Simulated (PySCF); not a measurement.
H9NSi3, charge +2, singlet, at a GFN2-xTB geometry of the parent state (a state made from the parent by changing its charge); CAMB3LYP/6-31G* run with PySCF.

Input for PySCF:
```python
from pyscf import gto, scf, dft

mol = gto.Mole()
mol.atom = '''
    Si    0.27110912    1.68440832    0.47136613
    N    -0.00944047   -0.00368159   -0.00591325
    Si   -1.64180238   -0.53915315   -0.45935453
    Si    1.34223354   -1.15653572   -0.03014888
    H    -1.01450413    2.36433936    0.41121065
    H     0.85738604    1.56453262    1.81003307
    H     1.26892506    2.14419502   -0.50048565
    H    -1.99110681    0.35218201   -1.57048559
    H    -1.54843332   -1.95154456   -0.79918500
    H    -2.43916738   -0.23163465    0.73250835
    H     0.90430539   -2.20346445    0.89924723
    H     1.34352183   -1.64697891   -1.41209643
    H     2.53413955   -0.42529458    0.37402480
'''
mol.basis = '6-31g*'
mol.charge = 2
mol.verbose = 4
mol.build()

mf = dft.RKS(mol)
mf.xc = 'camb3lyp'
mf.kernel()
mf.analyze()
```

What the program printed (banner, timings and long lists left out):

```
PySCF version 2.14.0

[INPUT] verbose = 4
[INPUT] num. atoms = 13
[INPUT] num. electrons = 56
[INPUT] charge = 2
[INPUT] spin (= nelec alpha-beta = 2S) = 0
[INPUT] symmetry False subgroup None
[INPUT] Mole.unit = angstrom
[INPUT] Symbol           X                Y                Z      unit          X                Y                Z       unit  Magmom
[INPUT]  1 Si     0.271109120000   1.684408320000   0.471366130000 AA    0.512321986672   3.183070406739   0.890752890096 Bohr   0.0
[INPUT]  2 N     -0.009440470000  -0.003681590000  -0.005913250000 AA   -0.017839902787  -0.006957196803  -0.011174423006 Bohr   0.0
[INPUT]  3 Si    -1.641802380000  -0.539153150000  -0.459354530000 AA   -3.102556848859  -1.018851792697  -0.868054255778 Bohr   0.0
[INPUT]  4 Si     1.342233540000  -1.156535720000  -0.030148880000 AA    2.536453785805  -2.185535764077  -0.056973126162 Bohr   0.0
[INPUT]  5 H     -1.014504130000   2.364339360000   0.411210650000 AA   -1.917134957940   4.467953855929   0.777075508004 Bohr   0.0
[INPUT]  6 H      0.857386040000   1.564532620000   1.810033070000 AA    1.620224798625   2.956538164748   3.420466778706 Bohr   0.0
[INPUT]  7 H      1.268925060000   2.144195020000  -0.500485650000 AA    2.397920835997   4.051941345456  -0.945780807775 Bohr   0.0
[INPUT]  8 H     -1.991106810000   0.352182010000  -1.570485590000 AA   -3.762646555656   0.665527544899  -2.967787647676 Bohr   0.0
[INPUT]  9 H     -1.548433320000  -1.951544560000  -0.799185000000 AA   -2.926114896951  -3.687884738285  -1.510240772861 Bohr   0.0
[INPUT] 10 H     -2.439167380000  -0.231634650000   0.732508350000 AA   -4.609358320173  -0.437726049459   1.384240165457 Bohr   0.0
[INPUT] 11 H      0.904305390000  -2.203464450000   0.899247230000 AA    1.708889520068  -4.163944335715   1.699330982974 Bohr   0.0
[INPUT] 12 H      1.343521830000  -1.646978910000  -1.412096430000 AA    2.538888301074  -3.112339072835  -2.668475514176 Bohr   0.0
[INPUT] 13 H      2.534139550000  -0.425294580000   0.374024800000 AA    4.788829710929  -0.803690278462   0.706804435795 Bohr   0.0

nuclear repulsion = 289.701119768526
number of shells = 48
number of NR pGTOs = 216
number of NR cGTOs = 86
basis = 6-31g*
ecp = {}

******** <class 'pyscf.dft.rks.RKS'> ********
method = RKS
initial guess = minao
damping factor = 0
level_shift factor = 0
DIIS = <class 'pyscf.scf.diis.CDIIS'>
diis_start_cycle = 1
diis_space = 8
diis_damp = 0
SCF conv_tol = 1e-09
SCF conv_tol_grad = None
SCF max_cycles = 50
direct_scf = True
direct_scf_tol = 1e-13
XC library pyscf.dft.libxc version 7.1.2
    S. Lehtola, C. Steigemann, M. J. T. Oliveira, and M. A. L. Marques,  SoftwareX 7, 1–5 (2018)
XC functionals = camb3lyp
    T. Yanai, D. P. Tew, and N. C. Handy,  Chem. Phys. Lett. 393, 51 (2004)
radial grids:
    Treutler-Ahlrichs [JCP 102, 346 (1995); DOI:10.1063/1.469408] (M4) radial grids

becke partition: Becke, JCP 88, 2547 (1988); DOI:10.1063/1.454033
pruning grids: <function nwchem_prune>
grids dens level: 3
symmetrized grids: False
atomic radii adjust function: <function treutler_atomic_radii_adjust>
small_rho_cutoff = 0
Set gradient conv threshold to 3.16228e-05
Initial guess from minao.
tot grids = 159720
init E= -928.460770244465
  HOMO = -0.372045594901358  LUMO = -0.289322207150434  gap/eV = 2.25102
cycle= 1 E= -927.573504290261  delta_E= 0.887  |g|= 0.533  |ddm|= 2.89
  HOMO = -0.815112029367777  LUMO = -0.723005787182017  gap/eV = 2.50634
cycle= 2 E= -927.49921191159  delta_E= 0.0743  |g|= 0.86  |ddm|= 1.29
  HOMO = -0.791491306092239  LUMO = -0.628983337522058  gap/eV = 4.42207
cycle= 3 E= -927.680613410724  delta_E= -0.181  |g|= 0.0987  |ddm|= 0.607
  HOMO = -0.772792527137323  LUMO = -0.609240271913971  gap/eV = 4.45048
cycle= 4 E= -927.683179943725  delta_E= -0.00257  |g|= 0.0144  |ddm|= 0.124
  HOMO = -0.773007277510525  LUMO = -0.607661564969625  gap/eV = 4.49929
cycle= 5 E= -927.683243800042  delta_E= -6.39e-05  |g|= 0.00113  |ddm|= 0.0235
  HOMO = -0.773251719001388  LUMO = -0.607976422876166  gap/eV = 4.49737
cycle= 6 E= -927.683244654222  delta_E= -8.54e-07  |g|= 0.000778  |ddm|= 0.00297
  HOMO = -0.773282723372211  LUMO = -0.60803661754256  gap/eV = 4.49658
cycle= 7 E= -927.683244824727  delta_E= -1.71e-07  |g|= 0.000193  |ddm|= 0.000822
  HOMO = -0.773281261098918  LUMO = -0.608041297878494  gap/eV = 4.49641
cycle= 8 E= -927.683244838847  delta_E= -1.41e-08  |g|= 2.2e-05  |ddm|= 0.000322
  HOMO = -0.773281229863346  LUMO = -0.608042253987227  gap/eV = 4.49638
cycle= 9 E= -927.683244839121  delta_E= -2.74e-10  |g|= 4.42e-06  |ddm|= 4.87e-05
  HOMO = -0.773281403930679  LUMO = -0.608042659201357  gap/eV = 4.49638
Extra cycle  E= -927.683244839146  delta_E= -2.55e-11  |g|= 3.64e-06  |ddm|= 1.36e-05
converged SCF energy = -927.683244839146
**** SCF Summaries ****
Total Energy =                        -927.683244839146482
Nuclear Repulsion Energy =             289.701119768525984
One-electron Energy =                -1836.914120656640080
Two-electron Energy =                  619.529756048967670
Two-electron Coulomb Energy =          691.932210626004689
DFT Exchange-Correlation Energy =      -72.402454577037020
HOMO-LUMO gap [eV] =                     4.496375268289827
**** MO energy ****
MO #1   energy= -66.5933740582693  occ= 2
MO #2   energy= -66.5933704161708  occ= 2
MO #3   energy= -66.5933602457326  occ= 2
MO #4   energy= -14.9218144263982  occ= 2
MO #5   energy= -5.7610284151855   occ= 2
MO #6   energy= -5.76102641901692  occ= 2
MO #7   energy= -5.7610141235504   occ= 2
MO #8   energy= -4.12193315803061  occ= 2
MO #9   energy= -4.12193179905934  occ= 2
MO #10  energy= -4.12192728717122  occ= 2
MO #11  energy= -4.1180360399978   occ= 2
MO #12  energy= -4.11802997754458  occ= 2
MO #13  energy= -4.11802849200839  occ= 2
MO #14  energy= -4.11611629869135  occ= 2
MO #15  energy= -4.11611429147498  occ= 2
MO #16  energy= -4.11611155692565  occ= 2
MO #17  energy= -1.39024470274902  occ= 2
MO #18  energy= -1.0557416802259   occ= 2
MO #19  energy= -1.05571170255605  occ= 2
MO #20  energy= -0.958078814849049 occ= 2
MO #21  energy= -0.880132292130786 occ= 2
MO #22  energy= -0.877437426331458 occ= 2
MO #23  energy= -0.877433765957092 occ= 2
MO #24  energy= -0.794980565697897 occ= 2
MO #25  energy= -0.794970747076868 occ= 2
MO #26  energy= -0.78985897972591  occ= 2
MO #27  energy= -0.789853402644043 occ= 2
MO #28  energy= -0.773281403930679 occ= 2
MO #29  energy= -0.608042659201357 occ= 0
MO #30  energy= -0.333477054156448 occ= 0
MO #31  energy= -0.264797318729859 occ= 0
MO #32  energy= -0.264783358014927 occ= 0
MO #33  energy= -0.248415305441921 occ= 0
MO #34  energy= -0.248376738226869 occ= 0
MO #35  energy= -0.233080949539566 occ= 0
MO #36  energy= -0.233071357645117 occ= 0
 ** Mulliken pop on meta-lowdin orthogonal AOs  **
 ** Mulliken pop  **
 ** Mulliken atomic charges  **
charge of    0Si =      0.66383
charge of    1N =     -0.35697
charge of    2Si =      0.66376
charge of    3Si =      0.66381
charge of    4H =     -0.00629
charge of    5H =      0.06297
charge of    6H =      0.06521
charge of    7H =      0.06410
charge of    8H =     -0.00631
charge of    9H =      0.06404
charge of   10H =      0.06505
charge of   11H =      0.06311
charge of   12H =     -0.00630

WARN: System has nonzero charge 2; the dipole moment is origin-dependent.
Location of origin: [0. 0. 0.]

Dipole moment(X, Y, Z, Debye): -0.09020, -0.03468, -0.06119
```
